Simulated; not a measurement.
A set of 12 reactions (substitution), with CCSD(T)/CBS values in kJ/mol:

| reaction | ΔE |
| --- | --- |
| `CC(Cl)C=O` + `F[Si](F)(F)[SeH]` → `C[Se][Si](F)(F)F` + `O=CCCl` | 18.9 |
| `FC(F)C(F)F` + HI → `FC(F)C(F)I` + H–F | -7.1 |
| `N=[C]([SiH3])[InH2]` + H₂Se → `N=C([SiH3])[SeH]` + `[InH3]` | 2.0 |
| `COC(S)=[Se]` + `[CH3][GeH]([OH])[SeH]` → `C[O][GeH]([CH3])[SeH]` + `OC(S)=[Se]` | 19.6 |
| `FCC#C[SiH3]` + `CBS` → `CBSCF` + `C#C[SiH3]` | 16.2 |
| `C=[CH][Ga]([F])[Br]` + `OCCO` → `C=COCCO` + `[F][GaH][Br]` | 50.3 |
| `C[CH](C)[Zn][OH]` + `[CH3][In]([NH2])[Cl]` → `C[NH][In]([CH3])[Cl]` + `C[CH2][Zn][OH]` | 35.2 |
| `COC(S)=[Se]` + H–F → `FC(S)=[Se]` + CH₃OH | 72.4 |
| `C[CH](C)[Zn][OH]` + `O[SiH](O)Br` → `CO[SiH](O)Br` + `C[CH2][Zn][OH]` | 46.6 |
| `C[Se]C[SiH3]` + `C[O][Ga]([OH])[O]C` → `C[O][Ga]([O]C)[O]C` + `[SiH3]C[SeH]` | 63.5 |
| `FCC#C[SiH3]` + CH₃OH → `COC#C[SiH3]` + `CF` | 49.2 |
| `[SiH3]CBC=S` + `OBF` → `FBOC[SiH3]` + `BC=S` | 129.7 |

Program: an electronic-structure code. Geometries: PBE0-D4/def2-TZVP. ΔE: electronic, gas phase. CCSD(T)/CBS is the MP2 limit (def2-TZVPP, def2-QZVPP) plus CCSD(T) − MP2 in def2-TZVPP, frozen cores. This one scheme is used for every species. Functionals use def2-TZVPP. B3LYP here is the variant with VWN-RPA as its local correlation; programs differ in this. Elements past krypton have def2 core potentials. For Br, Ga, Ge, I, In, Se outer-core shells are correlated without core-valence functions, which leaves a few kJ/mol of doubt a bond. Scalar relativity is left out up to krypton. One conformer a species, not always the lowest. Close contacts that the SMILES don't draw, and that count in the energies: S···B 2.17 Å in `BC=S`.

Give the mean, mean absolute and largest difference (level minus CCSD(T)/CBS, kJ/mol) for: r2SCAN-D4, PBE0-D4, ωB97X-V, ωB97M-V, B2PLYP, r2SCAN, PBE0, B3LYP, HF/def2-TZVPP, HF/def2-QZVPP, SCS-MP2/def2-QZVPP, HF/CBS(def2), MP2/CBS(def2), CCSD/CBS(def2). (Estimate.)

The program gave:
| level | mean | mean absolute | largest |
| --- | --- | --- | --- |
| r2SCAN-D4 | -3.9 | 7.5 | 16.6 |
| PBE0-D4 | -3.2 | 6.5 | 13.2 |
| ωB97X-V | -3.7 | 8.0 | 22.1 |
| ωB97M-V | -2.5 | 5.8 | 18.1 |
| B2PLYP | -2.9 | 6.5 | 16.2 |
| r2SCAN | -3.9 | 7.8 | 17.9 |
| PBE0 | -3.4 | 7.8 | 18.3 |
| B3LYP | -5.3 | 10.5 | 23.5 |
| HF/def2-TZVPP | -2.1 | 11.9 | 47.4 |
| HF/def2-QZVPP | -2.5 | 12.0 | 46.6 |
| SCS-MP2/def2-QZVPP | -0.2 | 1.4 | -3.5 |
| HF/CBS(def2) | -2.5 | 12.1 | 46.5 |
| MP2/CBS(def2) | 2.0 | 4.8 | -13.4 |
| CCSD/CBS(def2) | 0.4 | 1.5 | 5.7 |

The largest T1 diagnostic in the set is 0.021, for `BC=S` (customary mark 0.02).

CCSD(T)/CBS is a level of theory with its own doubt, and the functionals carry their triple-zeta basis error, so these figures describe this set and don't rank the functionals.

Wall times of runs on species here (2 to 16 atoms): PBE0-D4/def2-TZVPP single point (42 runs), 0.15 to 15 s each on 2 to 4 threads, plus one NVIDIA H100 GPU for 5 of the runs; wB97X-V/def2-TZVPP single point (42 runs), 0.4 to 14 s each on 2 to 4 threads, plus one NVIDIA H100 GPU for 5 of the runs; CCSD(T)/def2-QZVPP single point (9 runs), 0.75 s to 3.9 min each on 2 threads, plus one NVIDIA H100 GPU for one of the runs; PBE0-D4/def2-TZVP vibrational analysis (30 runs), 1.2 s to 5.4 min each on 2 to 4 threads, plus one NVIDIA H100 GPU for one of the runs. They ran on various AMD EPYC, Arm Neoverse and Intel Xeon processors (where recorded). Some hosts and some GPUs were shared with other jobs. The program was a development build.
